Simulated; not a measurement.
Values are calculated unless marked as measured or tabulated.
Ionisation ladder of lawrencium, from Lr22+ to Lr43+. Each ion is in the ground configuration listed by NIST, and IE = E(next ion) - E(this ion). Code: a radial shooting solver on a logarithmic mesh with Libxc functionals. Model: scalar-relativistic Kohn-Sham, PBE, spin-unpolarised, spherical densities, point nucleus.

| species | configuration | E (hartree) | IE, Delta-SCF (eV) | -e(HOMO) (eV) | HOMO | <r> HOMO (bohr) | IE, NIST (eV) | kind | error (eV) |
|---|---|---|---|---|---|---|---|---|---|
| Lr22+ | [Hg] 5f1 | -37382.5020 | 511.61 | 482.24 | 5f | 0.726 | 510 | theory | +1.6 |
| Lr23+ | [Xe] 4f14 5d10 5f1 6s1 | -37363.7007 | 535.57 | 508.87 | 5f | 0.720 | 540 | theory | -4.4 |
| Lr24+ | [Xe] 4f14 5d10 5f1 | -37344.0190 | 551.50 | 535.80 | 5f | 0.715 | 560 | theory | -8.5 |
| Lr25+ | [Xe] 4f14 5d10 | -37323.7516 | 755.66 | 738.73 | 5d | 0.640 | 745 | theory | +10.7 |
| Lr26+ | [Xe] 4f14 5d9 | -37295.9815 | 791.00 | 773.89 | 5d | 0.635 | 779 | theory | +12.0 |
| Lr27+ | [Xe] 4f14 5d8 | -37266.9129 | 826.71 | 809.44 | 5d | 0.630 | 814 | theory | +12.7 |
| Lr28+ | [Xe] 4f14 5d7 | -37236.5319 | 862.79 | 845.36 | 5d | 0.625 | 852 | theory | +10.8 |
| Lr29+ | [Xe] 4f14 5d6 | -37204.8249 | 899.23 | 881.65 | 5d | 0.620 | 888 | theory | +11.2 |
| Lr30+ | [Xe] 4f14 5d5 | -37171.7787 | 936.03 | 918.29 | 5d | 0.616 | 922 | theory | +14.0 |
| Lr31+ | [Xe] 4f14 5d4 | -37137.3803 | 973.17 | 955.28 | 5d | 0.611 | 985 | theory | -11.8 |
| Lr32+ | [Xe] 4f14 5d3 | -37101.6170 | 1010.6 | 992.61 | 5d | 0.607 | 1020 | theory | -9.4 |
| Lr33+ | [Xe] 4f14 5d2 | -37064.4767 | 1048.4 | 1030.3 | 5d | 0.603 | 1061 | theory | -12.6 |
| Lr34+ | [Xe] 4f14 5d1 | -37025.9476 | 1086.5 | 1068.2 | 5d | 0.598 | 1098 | theory | -11.5 |
| Lr35+ | [Xe] 4f14 | -36986.0183 | 1313.5 | 1294.1 | 5p | 0.555 | 1280 | theory | +33.5 |
| Lr36+ | [Kr] 4d10 4f14 5s2 5p5 | -36937.7492 | 1354.8 | 1335.3 | 5p | 0.552 | 1320 | theory | +34.8 |
| Lr37+ | [Kr] 4d10 4f14 5s2 5p4 | -36887.9617 | 1396.3 | 1376.8 | 5p | 0.549 | 1360 | theory | +36.3 |
| Lr38+ | [Kr] 4d10 4f14 5s2 5p3 | -36836.6478 | 1438.1 | 1418.5 | 5p | 0.546 | 1410 | theory | +28.1 |
| Lr39+ | [Kr] 4d10 4f14 5s2 5p2 | -36783.7995 | 1480.0 | 1460.3 | 5p | 0.543 | 1570 | theory | -90.0 |
| Lr40+ | [Kr] 4d10 4f14 5s2 5p1 | -36729.4090 | 1522.3 | 1502.4 | 5p | 0.540 | 1620 | theory | -97.7 |
| Lr41+ | [Kr] 4d10 4f14 5s2 | -36673.4668 | 1784.6 | 1762.6 | 5s | 0.491 | 1760 | theory | +24.6 |
| Lr42+ | [Kr] 4d10 4f14 5s1 | -36607.8849 | 1831.4 | 1809.3 | 5s | 0.489 | 1810 | theory | +21.4 |
| Lr43+ | [Kr] 4d10 4f14 | -36540.5823 | 2179.8 | 2141.3 | 4f | 0.276 | 2010 | theory | +169.8 |

Reference values: NIST Atomic Spectra Database (exp. = measured, semi-emp. = semi-empirical, theory = theoretical value adopted there). The ionisation energy per charge of the ion left behind rises most, in proportion, at Lr25+ ([Xe] 4f14 5d10), from 22.060 to 29.064 eV. Spin polarisation and multiplet splitting are left out, so open shells lie too high by an amount that depends on their filling. Spin-orbit splitting is averaged out at the scalar-relativistic level.

Beside tabulated values, note that spin-unpolarised runs miss the spin-polarisation part of the exchange energy of open shells, and scalar-relativistic runs lack spin-orbit coupling.

Timing: 23 timed runs behind this took 0.12 to 0.18 s of wall time each (median 0.15 s), on one thread (processor not recorded).
